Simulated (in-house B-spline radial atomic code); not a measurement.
Ionisation energies along the 25-electron series, configuration 1s2 2s2 2p6 3s2 3p6 3d3/2(4) 3d5/2(3), as differences of self-consistent energies. Dirac energy differences include first-order Breit, QED and recoil terms. NIST's values go from ground level to ground level; the uncertainty of those that are theory runs from under 0.1 % in few-electron ions to several per cent in heavy many-electron ones. Computed with a B-spline radial code for spherical atoms: Dirac-Hartree-Fock, jj configuration that fills j = l - 1/2 first, finite nuclei.

For ions that NIST doesn't list, the configuration is carried over from the isoelectronic series.

A number in brackets counts the electrons of a j subshell.

```csv
ion,configuration after,ionisation energy (eV),IE/(q+1)² (eV),-ε less Coulomb ΔSCF (eV),Breit and QED recoil part (eV),tabulated value (eV),tabulated kind,computed minus tabulated (eV)
Db80+,[Ar] 3d3/2(4) 3d5/2(2),11028.9,1.681,3.0253,-10.128,11040,tabulated theory,-11
Sg81+,[Ar] 3d3/2(4) 3d5/2(2),11290.6,1.6791,3.0214,-10.504,11300,tabulated theory,-9
Bh82+,[Ar] 3d3/2(4) 3d5/2(2),11555.4,1.6774,3.0175,-10.889,11560,tabulated theory,-5
Hs83+,[Ar] 3d3/2(4) 3d5/2(2),11823.3,1.6756,3.0134,-11.283,11830,tabulated theory,-7
Mt84+,[Ar] 3d3/2(4) 3d5/2(2),12094.3,1.674,3.0091,-11.687,12100,tabulated theory,-6
Ds85+,[Ar] 3d3/2(4) 3d5/2(2),12368.4,1.6723,3.0047,-12.1,12380,tabulated theory,-12
Rg86+,[Ar] 3d3/2(4) 3d5/2(2),12645.6,1.6707,3,-12.522,-,-,-
Cn87+,[Ar] 3d3/2(4) 3d5/2(2),12925.9,1.6692,2.9952,-12.953,-,-,-
Fl89+,[Ar] 3d3/2(4) 3d5/2(2),13495.8,1.6661,2.9851,-13.842,-,-,-
Mc90+,[Ar] 3d3/2(4) 3d5/2(2),13785.4,1.6647,2.9797,-14.3,-,-,-
Lv91+,[Ar] 3d3/2(4) 3d5/2(2),14078.1,1.6633,2.9741,-14.766,-,-,-
Ts92+,[Ar] 3d3/2(4) 3d5/2(2),14373.9,1.6619,2.9683,-15.241,-,-,-
Og93+,[Ar] 3d3/2(4) 3d5/2(2),14672.8,1.6606,2.9623,-15.725,-,-,-
```

Timing: 26 timed runs behind this took 0.22 to 0.38 s of wall time each (median 0.35 s), on one thread (processor not recorded).
